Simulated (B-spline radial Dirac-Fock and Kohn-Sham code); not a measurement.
# Am³⁷⁺: scattering cross sections and density moments

System: americium as Am³⁷⁺, configuration [Kr] 4d10 4f12.

Method: configuration-average Dirac-Fock orbitals. Computed with a radial B-spline solver.

* Sum of ⟨r⟩: 12.43 bohr
* Sum of ⟨r²⟩: 3.887 bohr²
* Sum of ⟨1/r⟩: 785.97 per bohr
* Langevin diamagnetic susceptibility: -3.08 × 10⁻⁶ cm³/mol
* Lamb shielding (α²/3)Σ⟨1/r⟩: 13950 ppm

Coherent scattering is the Thomson cross section weighted by f₀², without anomalous dispersion; incoherent scattering is Klein-Nishina weighted by S. The Lamb formula is the non-relativistic shielding expression. Electron correlation is left out. A dash stands where the photon energy is too low for the approximation behind that column; near and below the binding energies the other columns are rough too.

```tsv
hν (keV)	coherent (b)	incoherent (b)	incoherent per electron (b)
2	2209	–	–
8.0478	1845	–	–
10	1679	–	–
17.4793	1100	7.326	0.126
30	585.6	12.44	0.214
50	295.0	17.28	0.298
100	99.49	20.93	0.361
500	5.727	15.98	0.275
```

Incoherent scattering overtakes coherent scattering between 100 and 500 keV.
